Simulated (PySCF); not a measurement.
# From computed data to an observable: chemical shift, span and skew from a shielding tensor

Ga(H)2(Me)(OH2) (CH7GaO), SMILES O.[CH3][GaH2] (of its parts, which are bonded in the computed structure), neutral, multiplicity 1. Atoms are numbered in the order given.

```xyz
10

Ga     0.4567     0.1236     0.0000
H      1.1957    -0.2500     1.3530
H      1.1957    -0.2500    -1.3530
C     -0.9263     1.5311     0.0000
H     -1.5680     1.4714    -0.8937
H     -1.5680     1.4714     0.8937
H     -0.4536     2.5281     0.0000
O     -0.7853    -1.6913     0.0000
H     -0.5591    -2.2293    -0.7711
H     -0.5591    -2.2293     0.7711
```

Geometry optimised at ωB97X-D3(BJ)/def2-SVP. The structure was generated by enumeration; whether it is a known compound was not checked.

GIAO shieldings from HF/pcSseg-1 in PySCF, non-relativistic, no solvent. The symmetric part of the tensor of C4 has the principal values 191.2, 196.2, 211.7 ppm. The same nucleus in TMS has σ = 192.6 ppm at this level (PySCF, at its B3LYP-D3(BJ)/def2-TZVP geometry).

Task: Work out the isotropic shielding, the ¹³C shift against TMS, the span and the skew.

Result: 
σ(iso) = (σ11 + σ22 + σ33)/3 = 199.7 ppm. δ = σ(ref) − σ(iso) = 192.6 − (199.7) = -7.1 ppm.
Span Ω = σ33 − σ11 = 20.5 ppm. Skew κ = 3(σ(iso) − σ22)/Ω = 0.51. Tumbling in solution averages the tensor to δ; in a static solid the shielding alone would spread this spin-1/2 line over Ω.
